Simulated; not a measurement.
AlH2(nPr) (C3H9Al). Charge 0, multiplicity 1. Geometry r2SCAN-D4/def2-SVP, basis def2-TZVP.

| run | HOMO (eV) | LUMO (eV) |
| --- | --- | --- |
| A | -6.27 | -2.00 |
| B | -10.51 | 1.30 |
| C | -9.76 | 0.21 |
| D | -7.54 | -1.35 |
| E | -6.42 | -2.38 |
| F | -6.56 | -1.78 |

Problem. The runs used HF, LDA (SPW92), PBE0, r2SCAN, revPBE, ωB97M-V. Estimate which is which.

Solution. A revPBE (0 % exact exchange); B HF (100 % exact exchange); C ωB97M-V (range-separated); D PBE0 (25 % exact exchange); E LDA (SPW92) (0 % exact exchange); F r2SCAN (0 % exact exchange). Exact exchange lowers occupied and raises empty levels; among semilocal functionals meta-GGAs tend to open the gap a little, and such runs are hard to tell apart. The gap grows from 4.04 eV (LDA (SPW92)) to 11.81 eV (HF).

Cost: 6 timed runs behind this (inputs of 13 atoms) took 0.9 to 4.8 s of wall time each (median 1.6 s), on 4 threads of Intel Xeon Platinum 8259CL. The hosts were shared, so the times are rough. The program was a development build.
